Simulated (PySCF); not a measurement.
CN, charge +1, singlet, geometry from GFN2-xTB (a state made from the parent by changing its charge), with bond 1-2 at 1.4 times its length; PySCF with CASSCF(2,2)/def2-SVP.

PySCF was given this input:
```python
from pyscf import gto, scf, mcscf
import numpy

mol = gto.Mole()
mol.atom = '''
    C     0.00000000    0.00000000   -1.03416360
    N     0.00000000    0.00000000    0.50860505
'''
mol.basis = 'def2-svp'
mol.charge = 1
mol.verbose = 4
mol.build()

mf = scf.RHF(mol)
mf.kernel()
mc = mcscf.CASSCF(mf, 2, 2)
mc.kernel()
occ = numpy.linalg.eigvalsh(mc.fcisolver.make_rdm1(mc.ci, mc.ncas, mc.nelecas))[::-1]
ss = mc.fcisolver.spin_square(mc.ci, mc.ncas, mc.nelecas)[0]
print('natural occupations', occ.round(4), ' <S^2>', round(ss, 4))
```

Problem. Predict the main parts of the log of this PySCF run.

Solution. 
```
PySCF version 2.14.0

[INPUT] verbose = 4
[INPUT] num. atoms = 2
[INPUT] num. electrons = 12
[INPUT] charge = 1
[INPUT] spin (= nelec alpha-beta = 2S) = 0
[INPUT] symmetry False subgroup None
[INPUT] Mole.unit = angstrom
[INPUT] Symbol           X                Y                Z      unit          X                Y                Z       unit  Magmom
[INPUT]  1 C      0.000000000000   0.000000000000  -1.034163600000 AA    0.000000000000   0.000000000000  -1.954285971994 Bohr   0.0
[INPUT]  2 N      0.000000000000   0.000000000000   0.508605050000 AA    0.000000000000   0.000000000000   0.961124250071 Bohr   0.0

nuclear repulsion = 14.4062059198831
number of shells = 12
number of NR pGTOs = 48
number of NR cGTOs = 28
basis = def2-svp
ecp = {}

******** <class 'pyscf.scf.hf.RHF'> ********
method = RHF
initial guess = minao
damping factor = 0
level_shift factor = 0
DIIS = <class 'pyscf.scf.diis.CDIIS'>
diis_start_cycle = 1
diis_space = 8
diis_damp = 0
SCF conv_tol = 1e-09
SCF conv_tol_grad = None
SCF max_cycles = 50
direct_scf = True
direct_scf_tol = 1e-13
Set gradient conv threshold to 3.16228e-05
Initial guess from minao.
init E= -91.4030148712156
  HOMO = -0.246852621545502  LUMO = -0.240226268874641  gap/eV = 0.18031
cycle= 1 E= -91.2619899570847  delta_E= 0.141  |g|= 0.599  |ddm|= 1.54
  HOMO = -0.855581393685307  LUMO = -0.599812672526344  gap/eV = 6.95982
cycle= 2 E= -91.1960624256614  delta_E= 0.0659  |g|= 0.875  |ddm|= 1.13
  HOMO = -0.863584801078043  LUMO = -0.553918236488493  gap/eV = 8.42646
cycle= 3 E= -91.3872606275745  delta_E= -0.191  |g|= 0.187  |ddm|= 0.643
  HOMO = -0.811815171972335  LUMO = -0.493417847950725  gap/eV = 8.66403
cycle= 4 E= -91.3965350085395  delta_E= -0.00927  |g|= 0.0237  |ddm|= 0.133
  HOMO = -0.816767093418595  LUMO = -0.4864435281654  gap/eV = 8.98856
cycle= 5 E= -91.3970572404943  delta_E= -0.000522  |g|= 0.0106  |ddm|= 0.044
  HOMO = -0.816784487777802  LUMO = -0.486359099693042  gap/eV = 8.99133
cycle= 6 E= -91.3972150180673  delta_E= -0.000158  |g|= 0.00535  |ddm|= 0.0281
  HOMO = -0.817187439252132  LUMO = -0.486027560201991  gap/eV = 9.01132
cycle= 7 E= -91.3972775161664  delta_E= -6.25e-05  |g|= 0.00201  |ddm|= 0.022
  HOMO = -0.817200992545276  LUMO = -0.485788624528726  gap/eV = 9.01819
cycle= 8 E= -91.3972872809515  delta_E= -9.76e-06  |g|= 0.000203  |ddm|= 0.0131
  HOMO = -0.817198491525348  LUMO = -0.485817214904093  gap/eV = 9.01734
cycle= 9 E= -91.3972873051853  delta_E= -2.42e-08  |g|= 3.01e-05  |ddm|= 0.000517
  HOMO = -0.817207401429818  LUMO = -0.485809852020046  gap/eV = 9.01779
cycle= 10 E= -91.3972873054666  delta_E= -2.81e-10  |g|= 2.84e-06  |ddm|= 4.26e-05
  HOMO = -0.817207163128898  LUMO = -0.485810803403112  gap/eV = 9.01775
Extra cycle  E= -91.3972873054728  delta_E= -6.11e-12  |g|= 1.41e-06  |ddm|= 5.23e-06
converged SCF energy = -91.3972873054728

******** <class 'pyscf.mcscf.mc1step.CASSCF'> ********
CAS (1e+1e, 2o), ncore = 5, nvir = 21
max_cycle_macro = 50
max_cycle_micro = 4
conv_tol = 1e-07
conv_tol_grad = None
orbital rotation max_stepsize = 0.02
orbital rotation threshold for CI restart = 0.01
augmented hessian ah_max_cycle = 30
augmented hessian ah_conv_tol = 1e-12
augmented hessian ah_linear dependence = 1e-14
augmented hessian ah_level shift = 1e-08
augmented hessian ah_start_tol = 2.5
augmented hessian ah_start_cycle = 3
augmented hessian ah_grad_trust_region = 3
kf_trust_region = 3
kf_interval = 4
ci_response_space = 4
ci_grad_trust_region = 3
with_dep4 0
natorb = False
canonicalization = True
sorting_mo_energy = False
ao2mo_level = 2
internal_rotation = False
******** <class 'pyscf.fci.direct_spin1.FCISolver'> ********
max. cycles = 50
conv_tol = 1e-08
davidson only = False
linear dependence = 1e-12
level shift = 0.001
max iter space = 12
nroots = 1
pspace_size = 400
spin = None
CASCI E = -91.5108538383870  S^2 = 2.0000000
Set conv_tol_grad to 0.000316228
macro iter   1 ( 21 JK    4 micro), CASSCF E = -91.5341421575418  dE = -2.32883192e-02  S^2 = 2.0000000
               |grad[o]|=0.211  |grad[c]|=0.00963  |ddm|=3.14e-16  |maxRot[o]|=0.159
macro iter   2 ( 21 JK    4 micro), CASSCF E = -91.5435956442079  dE = -9.45348667e-03  S^2 = 2.0000000
               |grad[o]|=0.113  |grad[c]|=0.000182  |ddm|=    0  |maxRot[o]|= 0.13
macro iter   3 ( 17 JK    4 micro), CASSCF E = -91.5443370032168  dE = -7.41359009e-04  S^2 = 2.0000000
               |grad[o]|=0.0233  |grad[c]|=0.00163  |ddm|=    0  |maxRot[o]|=0.184
macro iter   4 ( 15 JK    4 micro), CASSCF E = -91.5443934629672  dE = -5.64597505e-05  S^2 = 2.0000000
               |grad[o]|=0.00879  |grad[c]|=9.45e-06  |ddm|=    0  |maxRot[o]|=0.00755
macro iter   5 (  3 JK    1 micro), CASSCF E = -91.5443934655381  dE = -2.57087152e-09  S^2 = 2.0000000
               |grad[o]|=7.05e-05  |grad[c]|=3.03e-09  |ddm|=    0  |maxRot[o]|=5.4e-05
1-step CASSCF converged in   5 macro ( 77 JK  17 micro) steps
CASSCF canonicalization
Density matrix diagonal elements [1. 1.]
CASSCF energy = -91.5443934655381
CASCI E = -91.5443934655381  E(CI) = -2.42707310945659  S^2 = 2.0000000
natural occupations [1. 1.]  <S^2> 2.0
```
